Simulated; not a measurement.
The numbers below are computed, except where a source is named.
Coulomb parameter of the 5f shell of the californium ion Cf2+ in the model configuration [Rn] 5f9 7s1, as a second difference U = [E(n + 0.5) + E(n - 0.5) - 2 E(n)] / (0.5)^2 with all orbitals relaxed. "Bare": the charge of the atom changes with n. "Screened": the 7s shell takes up the change at fixed total charge, which measures U(5f,5f) + U(7s,7s) - 2 U(5f,7s). Level of theory: Dirac Kohn-Sham, PBE, spin-unpolarised, spherical densities, point nucleus; open shells are shared between the two j in proportion to 2j + 1 (a radial shooting solver on a logarithmic mesh with Libxc functionals).

case,configuration,E - E(n) (eV)
start,[Rn] 5f9 7s1,0.000
bare +0.5,[Rn] 5f9.5 7s1,-10.187
bare -0.5,[Rn] 5f8.5 7s1,13.769
screened +0.5,[Rn] 5f9.5 7s0.5,-2.850
screened -0.5,[Rn] 5f8.5 7s1.5,3.931

U(bare) = 14.330 eV, U(screened by 7s) = 4.325 eV.

Cost: 5 timed runs behind this took 0.39 to 0.45 s of wall time each (median 0.44 s), on one thread (processor not recorded).
